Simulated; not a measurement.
One start relaxed at several levels (unnamed code in def2-TZVP; correlated levels with the program's default frozen cores; the program runs unrestricted): Na(OH), multiplicity 3.

```xyz
3

Na    -1.0568    -0.6920    -0.8212
O      0.2856    -0.0364     0.2137
H      0.7712     0.7284     0.6076
```
Charge 0, spin multiplicity 3.

CCSD(T) started from a stationary point reached with PBE0/def2-TZVP. Bonds are judged by distance (1.2 times the sum of covalent radii, 1.32 for bridging hydrogen, 1.5 where pieces are held stiffly; atoms across a flat four-ring of two O, N, S or halogen bridges, and doubly bridged s-block atoms, are not joined).

The multiplicity alone is fixed; the levels may sit in different spatial states.

```
level         first stationary point  lowering from it (kcal/mol)  final structure  point group  Na–O bonds (Å)  O–H bonds (Å)  lowest mode (cm⁻¹)  rough cost (core-s, shared machine)
------------  ----------------------  ---------------------------  ---------------  -----------  --------------  -------------  ------------------  -----------------------------------
PBE                          minimum                          0.0       same bonds           Cs           2.530          0.995                 154                                   40
r2SCAN                       minimum                          0.0       same bonds           Cs           2.511          0.983                 155                                   70
B3LYP (VWN5)                 minimum                          0.0       same bonds           Cs           2.526          0.984                 149                                   30
PBE0                         minimum                          0.0       same bonds           Cs           2.528          0.979                 148                                   40
CCSD(T)                      minimum                          0.0       same bonds           Cs               …          0.979                   …       400 (from a pre-relaxed start)
```

**Question.** Estimate the withheld CCSD(T) entries.

**Answer.** 
- CCSD(T), Na–O bonds (Å): 2.565
- CCSD(T), lowest mode (cm⁻¹): 131

PBE: At this level the state lies 71.6 kcal/mol above the end found at multiplicity 1.
PBE, r2SCAN, B3LYP (VWN5), PBE0: At the end point <S²> = 2.00.
r2SCAN: At this level the state lies 71.0 kcal/mol above the end found at multiplicity 1.
B3LYP (VWN5): At this level the state lies 69.5 kcal/mol above the end found at multiplicity 1.
PBE0: At this level the state lies 67.7 kcal/mol above the end found at multiplicity 1.
CCSD(T): At this level the state lies 71.2 kcal/mol above the end found at multiplicity 1.
CCSD(T): At the end point <S²> of the reference = 2.01.
CCSD(T): Frozen core orbitals: 2, fewer than the noble-gas cores hold.
